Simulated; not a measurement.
# Nudged elastic band run: C$_{3}$H$_{7}$BSi

The input (input.yaml):

```yaml
crystal:
  periodic: [false, false, false]
  atoms:
    - { symbol: C, position_ang: [0.270385, 2.800103, 0.767456] }
    - { symbol: C, position_ang: [0.35893, 1.625672, 1.100157] }
    - { symbol: B, position_ang: [0.453995, 0.168598, 1.466051] }
    - { symbol: Si, position_ang: [0.030307, -1.325175, 0.160196] }
    - { symbol: C, position_ang: [-0.471824, -0.758136, -1.573858] }
    - { symbol: H, position_ang: [0.1965, 3.83524, 0.487139] }
    - { symbol: H, position_ang: [0.796851, -0.121664, 2.588031] }
    - { symbol: H, position_ang: [1.234332, -2.215818, 0.076006] }
    - { symbol: H, position_ang: [-1.065605, -2.154504, 0.761923] }
    - { symbol: H, position_ang: [0.334334, -0.169425, -2.040737] }
    - { symbol: H, position_ang: [-0.690671, -1.618149, -2.226817] }
    - { symbol: H, position_ang: [-1.370636, -0.121842, -1.531649] }
basis:
  gaussian: { orbitals: def2-SVP }
hamiltonian:
  xc: b3lyp
neb:
  order_check: false
  images: 7
  f_tol: 0.03
  max_iterations: 60
  final_atoms:
    - { symbol: C, position_ang: [0.0877194, 2.79770845, 0.82223448] }
    - { symbol: C, position_ang: [0.24728453, 1.62394589, 1.13077233] }
    - { symbol: B, position_ang: [0.43341159, 0.16916957, 1.47078177] }
    - { symbol: Si, position_ang: [0.10839877, -1.32478749, 0.13742125] }
    - { symbol: C, position_ang: [-0.40895115, -0.75743477, -1.59220973] }
    - { symbol: H, position_ang: [-0.04737439, 3.83158346, 0.55940007] }
    - { symbol: H, position_ang: [0.78959322, -0.11868218, 2.58984559] }
    - { symbol: H, position_ang: [1.36138539, -2.14622543, 0.05066035] }
    - { symbol: H, position_ang: [-0.94554641, -2.22384966, 0.71568607] }
    - { symbol: H, position_ang: [-0.57619072, -1.61685116, -2.2607901] }
    - { symbol: H, position_ang: [-1.34092315, -0.17095663, -1.54738573] }
    - { symbol: H, position_ang: [0.36809092, -0.11872005, -2.04251836] }
  initial_path:
    images:
      - { positions_ang: [[0.270385, 2.800103, 0.767456], [0.35893, 1.625672, 1.100157], [0.453995, 0.168598, 1.466051], [0.030307, -1.325175, 0.160196], [-0.471824, -0.758136, -1.573858], [0.1965, 3.83524, 0.487139], [0.796851, -0.121664, 2.588031], [1.234332, -2.215818, 0.076006], [-1.065605, -2.154504, 0.761923], [0.334334, -0.169425, -2.040737], [-0.690671, -1.618149, -2.226817], [-1.370636, -0.121842, -1.531649]] }
      - { positions_ang: [[0.14475051, 2.7716238, 0.8454712], [0.31311087, 1.62268238, 1.10182162], [0.52364499, 0.1767012, 1.38504506], [0.0109055, -1.30168224, 0.1726185], [-0.4063694, -0.78011795, -1.58622459], [-0.02483719, 3.80688611, 0.62340782], [1.04484164, -0.09221203, 2.38045352], [1.09477401, -2.27965215, 0.15562176], [-1.16858837, -1.96467752, 0.76849145], [0.33635335, -0.53728487, -2.06514347], [-0.83459159, -1.41827583, -2.14411532], [-0.95709631, -0.05909089, -1.60354955]] }
      - { positions_ang: [[0.01911602, 2.7431446, 0.9234864], [0.26729173, 1.61969276, 1.10348623], [0.59329498, 0.18480439, 1.30403913], [-0.008496, -1.27818948, 0.185041], [-0.3409148, -0.8020999, -1.59859118], [-0.24617437, 3.77853222, 0.75967665], [1.29283228, -0.06276006, 2.17287603], [0.95521601, -2.34348631, 0.23523753], [-1.27157174, -1.77485103, 0.77505989], [0.33837269, -0.90514474, -2.08954993], [-0.97851217, -1.21840267, -2.06141364], [-0.54355662, 0.00366022, -1.67545011]] }
      - { positions_ang: [[-0.10651847, 2.7146654, 1.0015016], [0.2214726, 1.61670314, 1.10515085], [0.66294496, 0.19290759, 1.22303319], [-0.02789751, -1.25469672, 0.1974635], [-0.2754602, -0.82408185, -1.61095777], [-0.46751156, 3.75017833, 0.89594547], [1.54082291, -0.03330809, 1.96529855], [0.81565802, -2.40732046, 0.31485329], [-1.37455511, -1.58502455, 0.78162834], [0.34039204, -1.27300462, -2.1139564], [-1.12243276, -1.0185295, -1.97871196], [-0.13001694, 0.06641134, -1.74735066]] }
      - { positions_ang: [[-0.23215296, 2.6861862, 1.07951681], [0.17565346, 1.61371352, 1.10681546], [0.73259495, 0.20101078, 1.14202725], [-0.04729901, -1.23120396, 0.20988599], [-0.2100056, -0.8460638, -1.62332436], [-0.68884874, 3.72182444, 1.03221429], [1.78881355, -0.00385612, 1.75772106], [0.67610002, -2.47115462, 0.39446905], [-1.47753848, -1.39519806, 0.78819679], [0.34241138, -1.64086449, -2.13836286], [-1.26635334, -0.81865634, -1.89601027], [0.28352275, 0.12916245, -1.81925121]] }
      - { positions_ang: [[-0.15218487, 2.71406676, 1.01519622], [0.19356123, 1.61627161, 1.11280468], [0.65779911, 0.19305048, 1.22421588], [-0.00837456, -1.25459984, 0.19176981], [-0.25974199, -0.82390654, -1.6155457], [-0.52848015, 3.7492642, 0.91401074], [1.53900847, -0.03256264, 1.9657522], [0.84742136, -2.38992232, 0.30851688], [-1.34454046, -1.60236096, 0.77006911], [0.11276086, -1.63486116, -2.16896967], [-1.28499579, -0.65673141, -1.80885414], [0.30466479, 0.06719182, -1.875068]] }
      - { positions_ang: [[-0.07221678, 2.74194732, 0.95087564], [0.21146899, 1.61882971, 1.1187939], [0.58300327, 0.18509018, 1.30640451], [0.03054988, -1.27799572, 0.17365362], [-0.30947838, -0.80174929, -1.60776704], [-0.36811156, 3.77670395, 0.79580718], [1.28920339, -0.06126915, 2.17378333], [1.01874271, -2.30869002, 0.2225647], [-1.21154245, -1.80952386, 0.75194143], [-0.11688967, -1.62885783, -2.19957648], [-1.30363825, -0.49480648, -1.721698], [0.32580684, 0.0052212, -1.93088479]] }
      - { positions_ang: [[0.00775131, 2.76982788, 0.88655506], [0.22937676, 1.6213878, 1.12478312], [0.50820743, 0.17712988, 1.38859314], [0.06947432, -1.30139161, 0.15553743], [-0.35921477, -0.77959203, -1.59998838], [-0.20774298, 3.8041437, 0.67760363], [1.0393983, -0.08997567, 2.38181446], [1.19006405, -2.22745773, 0.13661253], [-1.07854443, -2.01668676, 0.73381375], [-0.34654019, -1.6228545, -2.23018329], [-1.3222807, -0.33288155, -1.63454186], [0.34694888, -0.05674943, -1.98670157]] }
      - { positions_ang: [[0.0877194, 2.79770845, 0.82223448], [0.24728453, 1.62394589, 1.13077233], [0.43341159, 0.16916957, 1.47078177], [0.10839877, -1.32478749, 0.13742125], [-0.40895115, -0.75743477, -1.59220973], [-0.04737439, 3.83158346, 0.55940007], [0.78959322, -0.11868218, 2.58984559], [1.36138539, -2.14622543, 0.05066035], [-0.94554641, -2.22384966, 0.71568607], [-0.57619072, -1.61685116, -2.2607901], [-1.34092315, -0.17095663, -1.54738573], [0.36809092, -0.11872005, -2.04251836]] }
```

Command:

```bash
$ dft run input.yaml --threads 2 --pin off --max-ram 3072MiB --backend cpu --events-out ev --progress --plain --runs-dir out
```

Output, in part (warnings, iteration lines, the closing report on the highest movable image, with atoms numbered from 0):

```
NEB end point (image 0): max|allowed force component| = 1.393e-2 eV/Å (the criterion of neb.relax_end_points is 1.000e-2)
NEB end point (image 8): max|allowed force component| = 1.098e-2 eV/Å (the criterion of neb.relax_end_points is 1.000e-2)
NEB iter   1: max|band force component| = 1.950e1 eV/Å  barrier→ = 5.5859 eV  barrier← = 5.5859 eV  Δτ_max = 0.1995 Å  (241 SCF iters)
NEB iter   2: max|band force component| = 3.020e0 eV/Å  barrier→ = 0.4810 eV  barrier← = 0.4810 eV  Δτ_max = 0.1992 Å  (218 SCF iters)
NEB iter   3: max|band force component| = 1.329e0 eV/Å  barrier→ = 0.1614 eV  barrier← = 0.1614 eV  Δτ_max = 0.1141 Å  (217 SCF iters)
NEB iter   4: max|band force component| = 2.865e-1 eV/Å  barrier→ = 0.0846 eV  barrier← = 0.0846 eV  CI = image 5  Δτ_max = 0.1282 Å  (218 SCF iters)
NEB iter   5: max|band force component| = 1.464e-1 eV/Å  barrier→ = 0.0851 eV  barrier← = 0.0850 eV  CI = image 5  Δτ_max = 0.0394 Å  (210 SCF iters)
NEB iter   6: max|band force component| = 7.843e-2 eV/Å  barrier→ = 0.0838 eV  barrier← = 0.0838 eV  CI = image 5  Δτ_max = 0.1260 Å  (207 SCF iters)
NEB iter   7: max|band force component| = 9.877e-2 eV/Å  barrier→ = 0.0787 eV  barrier← = 0.0787 eV  CI = image 5  Δτ_max = 0.0634 Å  (212 SCF iters)
NEB iter   8: max|band force component| = 7.463e-2 eV/Å  barrier→ = 0.0769 eV  barrier← = 0.0768 eV  CI = image 5  Δτ_max = 0.0634 Å  (210 SCF iters)
NEB iter   9: max|band force component| = 6.476e-2 eV/Å  barrier→ = 0.0743 eV  barrier← = 0.0743 eV  CI = image 5  Δτ_max = 0.0634 Å  (197 SCF iters)
NEB iter  10: max|band force component| = 6.692e-2 eV/Å  barrier→ = 0.0718 eV  barrier← = 0.0717 eV  CI = image 5  Δτ_max = 0.0318 Å  (211 SCF iters)
NEB iter  11: max|band force component| = 1.011e-1 eV/Å  barrier→ = 0.0705 eV  barrier← = 0.0705 eV  CI = image 5  Δτ_max = 0.0159 Å  (215 SCF iters)
NEB iter  12: max|band force component| = 5.974e-2 eV/Å  barrier→ = 0.0699 eV  barrier← = 0.0699 eV  CI = image 5  Δτ_max = 0.0159 Å  (197 SCF iters)
NEB iter  13: max|band force component| = 4.541e-2 eV/Å  barrier→ = 0.0692 eV  barrier← = 0.0692 eV  CI = image 5  Δτ_max = 0.0159 Å  (196 SCF iters)
NEB iter  14: max|band force component| = 3.732e-2 eV/Å  barrier→ = 0.0687 eV  barrier← = 0.0686 eV  CI = image 5  Δτ_max = 0.0159 Å  (187 SCF iters)
NEB iter  15: max|band force component| = 2.422e-2 eV/Å  barrier→ = 0.0681 eV  barrier← = 0.0681 eV  CI = image 5  Δτ_max = 0.0159 Å  (190 SCF iters)
NEB iter  16: max|band force component| = 2.598e-2 eV/Å  barrier→ = 0.0675 eV  barrier← = 0.0675 eV  CI = image 5  Δτ_max = 0.0317 Å  (25 SCF iters)
NEB iter  17: max|band force component| = 2.749e-2 eV/Å  barrier→ = 0.0664 eV  barrier← = 0.0664 eV  CI = image 5  Δτ_max = 0.0634 Å  (31 SCF iters)
NEB iter  18: max|band force component| = 2.802e-2 eV/Å  barrier→ = 0.0644 eV  barrier← = 0.0644 eV  CI = image 5  Δτ_max = 0.1070 Å  (30 SCF iters)
NEB iter  19: max|band force component| = 2.335e-1 eV/Å  barrier→ = 0.0615 eV  barrier← = 0.0615 eV  CI = image 5  Δτ_max = 0.1275 Å  (29 SCF iters)
NEB iter  20: max|band force component| = 8.973e-2 eV/Å  barrier→ = 0.0598 eV  barrier← = 0.0597 eV  CI = image 5  Δτ_max = 0.1668 Å  (207 SCF iters)
NEB iter  21: max|band force component| = 1.585e-1 eV/Å  barrier→ = 0.0593 eV  barrier← = 0.0593 eV  CI = image 5  Δτ_max = 0.0834 Å  (212 SCF iters)
NEB iter  22: max|band force component| = 2.538e-1 eV/Å  barrier→ = 0.0588 eV  barrier← = 0.0588 eV  CI = image 5  Δτ_max = 0.0418 Å  (209 SCF iters)
NEB iter  23: max|band force component| = 2.447e-1 eV/Å  barrier→ = 0.0579 eV  barrier← = 0.0579 eV  CI = image 5  Δτ_max = 0.0417 Å  (220 SCF iters)
NEB iter  24: max|band force component| = 1.331e-1 eV/Å  barrier→ = 0.0576 eV  barrier← = 0.0576 eV  CI = image 5  Δτ_max = 0.0417 Å  (201 SCF iters)
NEB iter  25: max|band force component| = 1.035e-1 eV/Å  barrier→ = 0.0576 eV  barrier← = 0.0575 eV  CI = image 5  Δτ_max = 0.0313 Å  (207 SCF iters)
NEB iter  26: max|band force component| = 6.317e-2 eV/Å  barrier→ = 0.0575 eV  barrier← = 0.0575 eV  CI = image 5  Δτ_max = 0.0296 Å  (207 SCF iters)
NEB iter  27: max|band force component| = 3.296e-2 eV/Å  barrier→ = 0.0575 eV  barrier← = 0.0575 eV  CI = image 5  Δτ_max = 0.0284 Å  (200 SCF iters)
NEB iter  28: max|band force component| = 1.925e-2 eV/Å  barrier→ = 0.0575 eV  barrier← = 0.0574 eV  CI = image 5  Δτ_max = 0.0000 Å  (377 SCF iters)
Total energy: -11772.26176770 eV, -432.6226404373 hartree
Atom 0 at     0.188754     2.800528     0.772490 Å, force    -0.000096    -0.000090     0.000136 eV/Å
Atom 1 at     0.318011     1.630474     1.107795 Å, force    -0.000733     0.000189    -0.000541 eV/Å
Atom 2 at     0.459979     0.176475     1.470349 Å, force     0.000847     0.000538     0.000866 eV/Å
Atom 3 at     0.066360    -1.321222     0.159984 Å, force     0.000830    -0.000947     0.000185 eV/Å
Atom 4 at    -0.453769    -0.763841    -1.582738 Å, force    -0.000622     0.000258    -0.001049 eV/Å
Atom 5 at     0.079246     3.832698     0.492363 Å, force     0.000886     0.000154    -0.000095 eV/Å
Atom 6 at     0.819585    -0.108206     2.588610 Å, force    -0.000895    -0.000091     0.000276 eV/Å
Atom 7 at     1.288870    -2.187773     0.086639 Å, force     0.000147     0.000305    -0.000171 eV/Å
Atom 8 at    -1.003997    -2.174476     0.775012 Å, force     0.000042    -0.000258    -0.000008 eV/Å
Atom 9 at     0.243219    -1.142387    -2.346560 Å, force    -0.000021     0.000198    -0.000014 eV/Å
Atom 10 at    -1.460012    -1.132694    -1.835545 Å, force    -0.000107    -0.000328     0.000207 eV/Å
Atom 11 at    -0.469349     0.335325    -1.654500 Å, force    -0.000277     0.000072     0.000207 eV/Å
Dipole moment:    -0.051456     0.289506    -0.157389 e Å
```

The forces met the threshold. The band force fell under the threshold earlier too, but the program's further tests of the path sent the band on. A vibrational analysis at the climbing image gives one clearly imaginary mode, 160i cm⁻¹: a first-order saddle point.

Final band (atoms are numbered from 1 in the order of the input):

```csv
image,path coordinate (Å),energy (kJ/mol),dihedral B3–Si4–C5–H11 (°)
0,0.00,0.0,-180
1,0.43,0.1,-177
2,0.86,0.7,-165
3,1.28,2.6,-150
4,1.71,4.7,-135
5,2.14,5.5,-120
6,2.82,3.5,-96
7,3.49,0.5,-72
8,4.17,0.0,-59
```

The run took 4.6 min on 2 threads of Intel(R) Xeon(R) Platinum 8488C (Sapphire Rapids), on a shared host, peak memory 0.25 GiB.
